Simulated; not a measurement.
Trend from Tl+ to U+: ionisation energy by Delta-SCF between NIST ground configurations, and size. Method: scalar-relativistic Kohn-Sham, PBE, spin-polarised, spherical densities, point nucleus; open shells are filled with parallel spins first (spin-orbit coupling, left out, can overturn this in heavy ions); computed with a radial shooting solver on a logarithmic mesh with Libxc functionals.

species  configuration  IE (eV)  NIST (eV)       kind  -e(HOMO) (eV)  r at 0.001 e/bohr^3 (bohr)
Tl+               [Hg]   20.551     20.428       exp.    16.309 (6s)                        3.95
Pb+           [Hg] 6p1   13.633     15.032       exp.    10.195 (6p)                        4.22
Bi+           [Hg] 6p2   15.760     16.703       exp.    12.036 (6p)                        4.32
Po+           [Hg] 6p3   17.759         19  semi-emp.    13.772 (6p)                        4.33
At+           [Hg] 6p4   17.610      17.88  semi-emp.    13.680 (6p)                        4.32
Rn+           [Hg] 6p5   19.790       19.0     theory    15.593 (6p)                        4.27
Fr+               [Rn]   21.865         22  semi-emp.    17.415 (6p)                        4.20
Ra+           [Rn] 7s1   10.299     10.147       exp.     7.983 (7s)                        4.77
Ac+           [Rn] 7s2   11.759      11.75  semi-emp.     9.270 (7s)                        5.14
Th+       [Rn] 6d1 7s2   11.711       12.1       exp.     9.774 (6d)                        5.09
Pa+       [Rn] 5f2 7s2   12.618       11.9  semi-emp.     9.616 (7s)                        5.03
U+        [Rn] 5f3 7s2   11.283       11.6       exp.     9.747 (7s)                        4.98

Reference values: NIST Atomic Spectra Database (exp. = measured, semi-emp. = semi-empirical, theory = theoretical value adopted there). Open shells are spherical and high-spin; term and fine-structure splittings are not resolved. Spin-orbit splitting is averaged out at the scalar-relativistic level.

Cost: 24 timed runs behind this took 0.4 to 0.5 s of wall time each (median 0.44 s), on one thread (processor not recorded).
